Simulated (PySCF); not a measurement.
# A survey of 17O NMR shifts

One computed conformer, in vacuum, relativity neglected, one averaged value for each set of equivalent atoms. NMR shieldings at PBE0/pcSseg-1/GIAO; structure optimised with GFN2-xTB; PySCF.

Shieldings were converted by a linear fit to measured shifts: 17O (scatter 10.7 ppm rms, 12.2 ppm with the 3 outliers that the fit left out vs liquid water, solution or neat liquid). Occasional misses reach two or three times the rms, and more in compound classes unlike the fitted ones.

Question: Give the 17O shifts of `COC(=O)c1pcpc(F)p1`, `FC(F)OC1SCCCS1`, `COC(=O)/C=C\[C@H](F)C(F)(F)F`, `C(=C\[Si@H]1OCCS1)/C1CC1`, `COC(=O)c1ccccp1`, `CCOC(=O)[SiH3]`, `CC(=O)c1oc2ccccc2p1`, `C=Cc1pcoc1C(C)=O`.

Answer: 
```csv
compound,environment,δ (ppm)
[CH3:1][O:2][C:3](=[O:4])[c:5]1[p:6][cH:7][p:8][c:9]([F:10])[p:11]1,O4: ester carbonyl oxygen,332.9
[CH3:1][O:2][C:3](=[O:4])[c:5]1[p:6][cH:7][p:8][c:9]([F:10])[p:11]1,O2: ester alkoxy oxygen,120.8
FC(F)OC1SCCCS1,ether oxygen,85.2
[CH3:1][O:2][C:3](=[O:4])/[CH:5]=[CH:6]\[C@H:7]([F:8])[C:9]([F:10])([F:11])[F:12],O4: ester carbonyl oxygen,349.9
[CH3:1][O:2][C:3](=[O:4])/[CH:5]=[CH:6]\[C@H:7]([F:8])[C:9]([F:10])([F:11])[F:12],O2: ester alkoxy oxygen,146.8
C(=C\[Si@H]1OCCS1)/C1CC1,"oxygen bonded to C, Si, in a 5-membered ring",6.9
[CH3:1][O:2][C:3](=[O:4])[c:5]1[cH:6][cH:7][cH:8][cH:9][p:10]1,O4: ester carbonyl oxygen,331.5
[CH3:1][O:2][C:3](=[O:4])[c:5]1[cH:6][cH:7][cH:8][cH:9][p:10]1,O2: ester alkoxy oxygen,127.6
[CH3:1][CH2:2][O:3][C:4](=[O:5])[SiH3:6],O5: ester carbonyl oxygen,433.5
[CH3:1][CH2:2][O:3][C:4](=[O:5])[SiH3:6],O3: ester alkoxy oxygen,189.7
[CH3:1][C:2](=[O:3])[c:4]1[o:5][c:6]2[cH:7][cH:8][cH:9][cH:10][c:11]2[p:12]1,O3: ketone oxygen,528.9
[CH3:1][C:2](=[O:3])[c:4]1[o:5][c:6]2[cH:7][cH:8][cH:9][cH:10][c:11]2[p:12]1,O5: aromatic ring oxygen,242.3
[CH2:1]=[CH:2][c:3]1[p:4][cH:5][o:6][c:7]1[C:8]([CH3:9])=[O:10],O10: ketone oxygen,531.7
[CH2:1]=[CH:2][c:3]1[p:4][cH:5][o:6][c:7]1[C:8]([CH3:9])=[O:10],O6: aromatic ring oxygen,280.8
```

Cost: 8 timed runs behind this (PBE0/pcSseg-1 NMR shielding; inputs of 14 to 22 atoms) took 26 s to 2.1 min of wall time each (median 49 s), on one thread of various AMD EPYC, Arm Neoverse and Intel Xeon processors (where recorded). Some hosts were shared with other jobs, which can slow a run.
